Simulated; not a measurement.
Total energies of HfCp*H3 (C10H18Hf) from the program at PBE0-D4/def2-TZVP, gas phase (1 Eh = 27.2114 eV = 2625.5 kJ/mol). The reference geometry is relaxed at PBE-D4/def2-SVP.

| state | geometry | energy (Eh) |
| --- | --- | --- |
| charge 0 singlet | reference | -439.58594 |
| charge 1 doublet | reference | -439.28313 |
| charge 1 doublet | relaxed at PBE-D4/def2-SVP | -439.29094 |
| charge -1 doublet | reference | -439.58039 |
| charge -1 doublet | relaxed at PBE-D4/def2-SVP | -439.59083 |
| free Hf atom (triplet) | – | -47.84253 |
| free C atom (triplet) | – | -37.80537 |
| free H atom (doublet) | – | -0.50104 |

In the def2 sets Hf takes a core potential; there is no spin–orbit coupling. Single mean-field runs in def2-TZVP are fitted with def2-universal-jkfit.

Work out the vertical ionisation energy to the doublet.

E(charge 1 doublet) − E(charge 0 singlet) = -439.28313 − (-439.58594) = 0.30281 Eh = 8.24 eV. For comparison, −ε of the highest occupied level is 6.72 eV at this level, 1.52 eV less.

Work out the vertical electron affinity, to the doublet.

E(charge 0 singlet) − E(charge -1 doublet) = -439.58594 − (-439.58039) = -0.00555 Eh = -0.15 eV; negative, so the extra electron isn't bound. The basis lacks diffuse functions, which makes affinities too small.

Give the fundamental gap IE − EA, the Mulliken electronegativity (IE + EA)/2 and the hardness (IE − EA)/2.

From the values in Eh: IE − EA = 0.30281 − (-0.00555) = 0.30836 Eh = 8.39 eV; (IE + EA)/2 = 4.04 eV; (IE − EA)/2 = 4.20 eV. The HOMO–LUMO gap of the same run is 5.59 eV, 2.80 eV smaller than the fundamental gap.

How much does the charge 1 doublet relax, and what is the adiabatic ionisation energy?

Relaxation: -439.28313 − (-439.29094) = 0.00781 Eh = 0.21 eV. Adiabatic ionisation energy: 0.29500 Eh = 8.03 eV, without zero-point energy. 

How much does the charge -1 doublet relax, and what is the adiabatic electron affinity?

Relaxation: -439.58039 − (-439.59083) = 0.01044 Eh = 0.28 eV. Adiabatic electron affinity: 0.00489 Eh = 0.13 eV, without zero-point energy. 

What is the binding energy per atom against free atoms?

Atoms: 1 × (-47.84253) + 10 × (-37.80537) + 18 × (-0.50104) = -434.91495 Eh. Binding: -434.91495 − (-439.58594) = 4.67099 Eh = 127.10 eV, or 4.38 eV for each of 29 atoms (no zero-point energy, no counterpoise term).

At PBE0-D4/def2-TZVP the highest occupied level of the charge -1 doublet lies above zero (up to 1.61 eV). By energy differences it is unbound by 0.15 eV (vertical, to the charge 0 singlet, at PBE0-D4/def2-TZVP) and held by the finite basis. At PBE0-D4/def2-TZVP the highest occupied level of the relaxed charge -1 doublet lies above zero (up to 0.84 eV). By energy differences its removal costs 0.13 eV (each at its own geometry, to the charge 0 singlet, at PBE0-D4/def2-TZVP); self-interaction error and the lack of diffuse functions both raise the level.

Run times: 5 timed runs behind this (PBE0-D4/def2-TZVP single point; inputs of 29 atoms) took 2.2 to 11 s of wall time each (median 6.5 s), on one NVIDIA H100 GPU, with 2 threads of AMD EPYC 7R13. Launch command: `dft run in.yaml --threads 2 --pin off --events-out ev --progress --plain --max-ram 22528MiB --backend cuda --devices 0, --max-vram 18GiB`. The hosts and some GPUs were shared, and the program was a development build.
